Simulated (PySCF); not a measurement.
## A single-point calculation

[La(CO)2]3+ (singlet). PySCF 2.14.0, RKS BP86, La lcecp-1-SVP with ECP46, C def2-SVP, O def2-SVP; non-relativistic Hamiltonian with scalar-relativistic core potentials where named; density fitting; no spin-orbit coupling. Purpose: all atoms moved at random, sigma 0.1 A.

```python
mol = gto.M(atom='''
La    -0.10861     1.33084     0.11787
C     -0.00465    -0.18554     2.37402
O      0.03870    -0.96123     3.41279
C      0.06512    -0.22760    -2.43060
O      0.00372    -0.75510    -3.47408''',
    basis={'La': 'lcecp-1-SVP', 'C': 'def2-SVP', 'O': 'def2-SVP'},
    ecp={'La': 'lcecp-1-SVP'},
    charge=3, spin=0)
mf = dft.RKS(mol, xc='B88,P86')
mf.grids.atom_grid = (50, 194)  # f atoms: unpruned, at least (60, 302)
mf = mf.density_fit()  # fitting sets: La AutoAux, C def2-universal-JKFIT, O def2-universal-JKFIT
mf.conv_tol = 1e-08; mf.max_cycle = 55
mf.kernel(dm0)  # dm0: converged density of the relaxed state
mf.nuc_grad_method().kernel()
```

Run from Python with OMP_NUM_THREADS=2; the lines above give its settings. Where DIIS fails, smearing, a level shift and second-order steps follow.
It took 3.5 s on 2 threads of Arm Neoverse V1, with other jobs on the host, from an already converged density.

Q: Where do the frontier levels lie, over both spins?

A: HOMO -24.29 eV, LUMO -20.36 eV. The large-core potential holds the 4f shell empty.

Q: What does the SCF print?

A: 
```
init E= -256.229654785972
cycle= 1 E= -256.71761124678  delta_E= -0.488  |g|= 0.478  |ddm|= 0.627
cycle= 2 E= -255.149298308918  delta_E= 1.57  |g|= 2.43  |ddm|= 1.91
cycle= 3 E= -256.759199531188  delta_E= -1.61  |g|= 0.206  |ddm|= 1.73
cycle= 4 E= -256.763351964396  delta_E= -0.00415  |g|= 0.161  |ddm|= 0.248
...
cycle= 10 E= -256.769252111713  delta_E= -3.47e-08  |g|= 8.12e-05  |ddm|= 0.00023
cycle= 11 E= -256.769252113072  delta_E= -1.36e-09  |g|= 2.04e-05  |ddm|= 5.81e-05
Extra cycle  E= -256.769252110501  delta_E= 2.57e-09  |g|= 0.000115  |ddm|= 7.29e-05
converged SCF energy = -256.769252110501
```

Q: What are the Mulliken charges and spins?

A: 
```json
{"atom": "La1", "charge (e)": "2.427", "spin (e)": "0.000"}
{"atom": "C2", "charge (e)": "0.111", "spin (e)": "0.000"}
{"atom": "O3", "charge (e)": "0.200", "spin (e)": "0.000"}
{"atom": "C4", "charge (e)": "0.036", "spin (e)": "0.000"}
{"atom": "O5", "charge (e)": "0.226", "spin (e)": "0.000"}
```

Q: What forces act on the atoms (eV/Å)?

A: 
```
La   0.07 -0.23 -0.71
C    0.40 -7.36  9.80
O   -0.40  7.23 -9.63
C   -0.42 -1.68 -3.66
O    0.34  2.05  4.20
```
Forces carry noise of the integration grid, about 0.01 to 0.03 eV/Å.

Q: How does its energy compare with the relaxed singlet of charge +3 in vacuum?

A: It lies 1.456 eV higher.
